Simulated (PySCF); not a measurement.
## Radial density of Fr⁴⁸⁺ (francium, charge +48)

BP86, [Kr] 4d3, high-spin 4F determinant. Computed with PySCF 2.14 in an uncontracted even-tempered set (18 s from 5.9 bohr⁻², ratio 2.5; 14 p from 7.6 bohr⁻², ratio 2.5; 8 d from 7.6 bohr⁻², ratio 2.5; 4 f from 33 bohr⁻², ratio 2.7; 3 g from 49 bohr⁻², ratio 2.7), with scalar relativity by spin-free X2C-1e.

```tsv
r (bohr)	4πr²ρ (e/bohr)	4πr²(ρα − ρβ)
0.0140	115.7	0.0073
0.0236	116.4	0.1010
0.0396	164.0	0.8306
0.0667	135.9	3.5829
0.112	146.5	4.1474
0.189	87.18	0.5338
0.317	52.01	12.1437
0.534	7.460	2.0722
0.898	0.02168	0.0088
```

Densities and radii are taken from the X2C orbitals without a picture-change correction, which distorts them close to the nucleus.

Spin-orbit coupling is strong in this species (close to jj coupling), so the high-spin LS determinant is a model state, not a physical level.
